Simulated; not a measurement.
CH8AlNSi can be A, `[NH2][AlH][CH2][SiH3]`, or B, `CN[SiH2][AlH2]`.

Gas-phase electronic energies from the program, PBE0-D4/def2-TZVP geometries. CCSD(T)/CBS is the MP2 limit (def2-TZVPP, def2-QZVPP) plus CCSD(T) − MP2 in def2-TZVPP, frozen cores. DFT in def2-TZVPP. B3LYP here is the variant with VWN-RPA as its local correlation; programs differ in this. One conformer a species, not always the lowest.

A:

Z-matrix (Å, degrees):
```
C
Al 1 1.952
Si 1 1.861 2 113.9
H 1 1.097 2 108.5 3 -120.4
H 1 1.095 2 109.6 3 123.2
N 2 1.767 1 118.2 3 47.6
H 2 1.585 1 124.0 3 -132.1
H 3 1.490 1 113.2 2 179.1
H 3 1.490 1 110.2 2 -60.5
H 3 1.490 1 110.6 2 58.3
H 6 1.007 2 125.1 1 -1.6
H 6 1.007 2 124.7 1 179.6
```

B:

```xyz
12

C     0.986   -1.510   -0.326
N     0.261   -0.559   -1.142
Si   -1.015    0.401   -0.469
Al   -0.442    1.809    1.487
H     1.542   -2.212   -0.952
H     0.278   -2.102    0.261
H     1.695   -1.050    0.378
H     0.839   -0.113   -1.837
H    -2.134   -0.519   -0.093
H    -1.509    1.274   -1.577
H    -1.561    2.635    2.266
H     1.060    1.945    2.004
```

(1) Which isomer does CCSD(T)/CBS put lower? Give the gap. (Best estimate.)

(2) Give E(B) − E(A) in kcal/mol with PBE-D4, B3LYP-D4, r2SCAN-D4, B2PLYP, PBE0-D4, B3LYP, MP2/def2-TZVPP. (Estimate.)

Largest T1 diagnostic: 0.011.

## Answers

(1) Computed: A, by 39.6 kcal/mol.

(2) The calculation gave: PBE-D4 35.7, B3LYP-D4 37.8, r2SCAN-D4 39.8, B2PLYP 39.4, PBE0-D4 36.4, B3LYP 37.6, MP2/def2-TZVPP 42.2. None reverses the order clearly.

In def2-TZVPP, CCSD(T) changes the Hartree–Fock value by +2.9 kcal/mol (the triples alone add +0.4 kcal/mol) and MP2 changes it by +6.0 kcal/mol.

Wall times of runs on species here (12 atoms): PBE-D4/def2-TZVPP single point (2 runs), 2.7 to 3.1 s each; PBE0-D4/def2-TZVPP single point (2 runs), 2.8 to 3.6 s each; B3LYP-D4/def2-TZVPP single point (2 runs), 4.6 to 5 s each; MP2/def2-QZVPP single point (2 runs), 21 to 29 s each; CCSD(T)/def2-TZVPP single point (2 runs), 81 s to 1.7 min each; PBE0-D4/def2-TZVP vibrational analysis, 2.4 min. They ran on 4 threads of Arm Neoverse V1 or virtual AMD Turin. The hosts were shared, so the times are rough. The program was a development build.
